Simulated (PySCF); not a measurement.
cesium atom (Cs), doublet (core potentials on Cs).

Input for PySCF:
```python
from pyscf import gto, scf

mol = gto.Mole()
mol.atom = '''
    Cs    0.00000000    0.00000000    0.00000000
'''
mol.basis = 'def2-svp'
mol.ecp = {'Cs': 'def2-svp'}
mol.spin = 1
mol.verbose = 4
mol.build()

mf = scf.UHF(mol)
mf.kernel()
```

Task: What does this run give for the total energy and the energy of the highest occupied (6s) orbital?

Result: 
total energy: -19.8552 hartree (9 electrons outside the core potential)
highest occupied orbital: -0.1289 hartree

These values belong to the state on which the SCF converged, which isn't shown to be the lowest.
